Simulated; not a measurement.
Question: The table gives one normalised radial function P(r) = r R(r) of Pa4+ in [Hg] 5f1 6p5 6f1 (r in bohr). All-electron calculation, scalar-relativistic Kohn-Sham, HCTH/407, spin-polarised, spherical densities, point nucleus; open shells are filled with parallel spins first (spin-orbit coupling, left out, can overturn this in heavy ions). Program: a radial shooting solver on a logarithmic mesh with Libxc functionals.

r,P
0.0007584,0.0556
0.001216,0.0751
0.001965,0.0983
0.003175,0.1211
0.005091,0.1330
0.008227,0.1148
0.0133,0.0407
0.02132,-0.0901
0.03445,-0.1976
0.05567,-0.0892
0.08925,0.2210
0.1442,0.1508
0.2331,-0.3687
0.3737,0.0489
0.6039,0.5343
0.976,-0.5686
1.565,-0.9459
2.529,-0.2648
4.086,-0.0129
6.551,-0.0001
10.59,0.0000

Which n and l does it have? It may be an empty orbital.

Answer: n = 6, l = 0: the number of nodes gives n - l - 1 = 5, the rise at small r (about r^(l+1), flatter next to the nucleus through relativity) gives l, and the extent must fit the shell. The curve is that of 6s up; the table hardly tells the two spins apart. 6s up: eigenvalue -88.470 eV, 5 radial nodes at r = 0.0157, 0.0643, 0.165, 0.364, 0.794 bohr, <r> = 1.46 bohr, 90 % of the charge inside 2.05 bohr.

Run time: the run behind this took 0.44 s on one thread (processor not recorded).
